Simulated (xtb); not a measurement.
Harmonic IR lines of one isomer of C₂H₄Si, unscaled. Method: GFN2-xTB (xtb 6.7.1).

wavenumber (cm⁻¹): 500 (m), 534 (m), 629 (m), 792 (m), 836 (m), 1559 (w), 2301 (vs), 2332 (m), 3053 (w), 3068 (m)

Problem. Say which structure gives these lines.
(A) `C1=C[SiH2]1`
(B) `C1=[SiH]C1`
(C) `C#C[SiH3]`
(D) `C=C=[SiH2]`

Solution. A, `C1=C[SiH2]1`
